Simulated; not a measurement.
Basis sets compared for Pt(nbd)Cl2 (C₇H₈Cl₂Pt). The state is a singlet with charge 0. Geometry PBE-D4/def2-SVP. The program on 4 threads of Intel Xeon 6975P-C on a shared host; times are rough, and most runs start from earlier orbitals.

```xyz
18

Pt    1.316   -0.573    1.032
C    -0.819   -0.256    1.088
C    -0.167    0.995    0.950
C    -0.067    1.259   -0.573
C    -1.374    0.598   -1.078
C    -1.113   -0.746   -0.351
C     0.327   -1.065   -0.824
C     0.980    0.186   -0.962
H    -1.276   -0.661    2.002
H    -0.018    1.749    1.736
H     0.158    2.295   -0.877
H    -2.288    1.114   -0.717
H    -1.409    0.494   -2.182
H    -1.853   -1.558   -0.451
H     0.663   -2.030   -1.230
H     1.920    0.380   -1.497
Cl    3.320   -1.664    0.616
Cl    1.699   -0.519    3.318
```

In the def2 sets Pt takes a core potential; there is no spin–orbit coupling.

Binding counts from free atoms (Pt triplet, C triplet, H doublet, Cl doublet) in the same basis, without a counterpoise term.

```csv
level,functions,energy (Eh),HOMO (eV),LUMO (eV),binding per atom (eV),wall time
PBE-D4/def2-SVP,206,-1310.2214,-5.70,-2.72,4.66,3.2 s
PBE0-D4/def2-SVP,206,-1310.2674,-7.03,-2.01,4.56,4.6 s
```

(1) Estimate the rows for PBE-D4/def2-TZVP (with forces), PBE0-D4/def2-TZVP (with forces).

## Answers

(1) 
```csv
level,functions,energy (Eh),HOMO (eV),LUMO (eV),binding per atom (eV),wall time
PBE-D4/def2-TZVP (with forces),379,-1310.8412,-5.82,-2.84,4.62,7.5 s
PBE0-D4/def2-TZVP (with forces),379,-1310.8816,-7.12,-2.09,4.51,20 s
```
